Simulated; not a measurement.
Geometry optimisation, RKS PBE-D4/def2-SVP.

The input (input.yaml):

```yaml
crystal:
  periodic: [false, false, false]
  atoms:
    - { symbol: Ge, position_ang: [0.0, 0.0, 0.0] }
    - { symbol: F, position_ang: [1.0779, 0.0, 1.5402] }
    - { symbol: H, position_ang: [1.6981, 0.0, 0.4233] }
    - { symbol: C, position_ang: [-0.9232, 1.5994, -0.6527] }
    - { symbol: H, position_ang: [-1.9758, 1.3458, -0.8971] }
    - { symbol: H, position_ang: [-0.9048, 2.384, 0.1322] }
    - { symbol: H, position_ang: [-0.4128, 1.976, -1.5636] }
    - { symbol: H, position_ang: [-0.73, -1.2648, -0.5162] }
basis:
  gaussian: { orbitals: def2-SVP }
hamiltonian:
  xc: pbe
  dispersion: d4
relax:
  f_tol: 0.15
  max_steps: 25
  restrain:
    - { distance: [1, 2], at: 2.12, k: 30.0 }
    - { distance: [0, 1], at: 1.68, k: 30.0 }
    - { distance: [0, 2], at: 1.55, k: 30.0 }
```

Command:

```bash
$ dft run input.yaml --threads 2 --pin off --max-ram 3072MiB --backend cpu --events-out ev --progress --plain --runs-dir out
```

Where does it end, and by what steps?

The forces met the threshold. The restraints hold the end off the free minimum. After 5 steps the energy has fallen by 3.082 eV (the restraints' own energy left out); F2 moved furthest, 0.63 Å.

```json
{"step": "0", "energy less start (eV)": "0.0000", "largest force component (eV/Å)": "4.338", "accepted": "yes"}
{"step": "1", "energy less start (eV)": "-1.4635", "largest force component (eV/Å)": "2.543", "accepted": "yes"}
{"step": "2", "energy less start (eV)": "-2.3872", "largest force component (eV/Å)": "1.786", "accepted": "yes"}
{"step": "3", "energy less start (eV)": "-2.9887", "largest force component (eV/Å)": "1.621", "accepted": "yes"}
{"step": "4", "energy less start (eV)": "-3.0715", "largest force component (eV/Å)": "2.276", "accepted": "yes"}
{"step": "5", "energy less start (eV)": "-3.0819", "largest force component (eV/Å)": "2.336", "accepted": "yes"}
```

```xyz
8
Properties=species:S:1:pos:R:3
Ge 0.165 0.017 0.002
F 0.472 0.076 1.686
H 1.691 0.037 -0.117
C -0.847 1.577 -0.600
H -1.907 1.315 -0.787
H -0.795 2.364 0.179
H -0.406 1.974 -1.537
H -0.544 -1.319 -0.359
```

The run took 7.1 s on 2 threads of Arm Neoverse V2 (shared host), peak memory 0.12 GiB.
